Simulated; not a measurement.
`COB[SiH2][SiH3]` + `CO[SiH2]N` → `CBOC` + `N[SiH2]O[SiH2][SiH3]`  (redistribution)

Isolated molecules relaxed with PBE0-D4/def2-TZVP; ΔE leaves out vibrations. CCSD(T)/CBS is the MP2 limit (def2-TZVPP, def2-QZVPP) plus CCSD(T) − MP2 in def2-TZVPP, frozen cores. This one scheme is used for every species. Functionals use def2-TZVPP. B3LYP here is the variant with VWN-RPA as its local correlation; programs differ in this. Each species was taken in one conformer, which may not be the lowest.

`COB[SiH2][SiH3]`:

Cartesian coordinates in Å:
```
C 0.812 -2.756 -0.161
O 0.575 -1.428 -0.592
B -0.515 -0.736 -0.232
Si -0.695 1.180 -0.852
Si 0.004 2.590 0.885
H 1.753 -2.782 0.391
H 0.901 -3.398 -1.038
H -0.001 -3.112 0.478
H -1.331 -1.258 0.488
H 0.124 1.485 -2.060
H -2.117 1.516 -1.150
H -0.824 2.361 2.101
H -0.111 4.025 0.506
H 1.424 2.312 1.236
```

`CO[SiH2]N`:

Z-matrix (Å, degrees):
```
C
O 1 1.406
H 1 1.096 2 111.5
H 1 1.097 2 111.6 3 121.4
H 1 1.092 2 108.5 3 -119.3
Si 2 1.645 1 122.7 3 -65.4
N 6 1.706 2 116.5 1 62.3
H 6 1.489 2 109.1 1 -56.3
H 6 1.479 2 103.1 1 -177.3
H 7 1.005 6 122.3 2 -93.4
H 7 1.006 6 123.2 2 68.6
```

`CBOC`:

```xyz
11

C     1.221   -1.474   -0.078
B     0.146   -0.382   -0.370
O    -0.164    0.519    0.583
C    -1.126    1.531    0.379
H     1.638   -1.412    0.929
H     0.797   -2.474   -0.223
H     2.041   -1.398   -0.802
H    -0.426   -0.314   -1.432
H    -1.915    1.428    1.127
H    -1.563    1.470   -0.621
H    -0.650    2.506    0.507
```

`N[SiH2]O[SiH2][SiH3]`:

Cartesian coordinates in Å:
```
N -0.783 1.697 0.665
Si -1.667 0.922 -0.568
O -0.993 -0.471 -1.114
Si 0.277 -1.480 -0.891
Si 1.748 -0.725 0.776
H -0.023 2.330 0.489
H -0.883 1.477 1.640
H -1.746 1.843 -1.726
H -3.000 0.575 -0.024
H 1.022 -1.612 -2.173
H -0.231 -2.828 -0.517
H 2.333 0.602 0.441
H 1.079 -0.628 2.103
H 2.867 -1.702 0.898
```

| level | ΔE (kcal/mol) |
| --- | --- |
| B3LYP-D4 | -52.4 |
| ωB97M-V | -53.3 |
| PBE | -46.7 |
| B3LYP | -50.8 |
| SCS-MP2/def2-TZVPP | -53.8 |
| CCSD(T)/def2-TZVPP | -51.9 |
| SCS-MP2/def2-QZVPP | -54.5 |
| MP2/CBS(def2) | -55.6 |

Question: What does CCSD(T)/CBS give? (An estimate is asked.)

Answer: Computed: -52.9 kcal/mol. The listed levels differ from it by 0.5, -0.4, 6.2, 2.1, -0.9, 1.0, -1.6, -2.7 kcal/mol.

Largest T1 diagnostic among the species: 0.015.

From PBE to PBE0 (25 % exact exchange), in def2-TZVPP and without D4, ΔE moves by −2.5 kcal/mol. The D4 term adds −1.6 kcal/mol with B3LYP and −0.9 kcal/mol with PBE0; it sums over pairs of atoms, weighted by their polarisabilities, and B3LYP, whose exchange is more repulsive, gets the larger term.

CCSD(T)/CBS has its own doubt, a few kJ/mol and more with outer-core shells, so smaller differences from it don't rank the levels.

Wall times of runs on species here (11 to 14 atoms): PBE0-D4/def2-TZVPP single point (4 runs), 2.4 to 4.1 s each on 2 to 4 threads, plus one NVIDIA H100 GPU for one of the runs; B97M-V/def2-TZVPP single point, 12 s on 2 threads; wB97M-V/def2-TZVPP single point (4 runs), 4.8 to 16 s each on 2 to 4 threads, plus one NVIDIA H100 GPU for one of the runs; PBE0-D4/def2-TZVP relaxation (4 runs), 19 to 46 s each on 2 to 4 threads, plus one NVIDIA H100 GPU for 2 of the runs; MP2/def2-QZVPP single point (3 runs), 5.5 to 39 s each on 2 to 4 threads, plus one NVIDIA H100 GPU for one of the runs; PBE0-D4/def2-TZVP vibrational analysis, 2.5 min on 2 threads. They ran on AMD EPYC 7R13 or Arm Neoverse V2 (where recorded). Some hosts and some GPUs were shared, so the times are rough. The program was a development build.
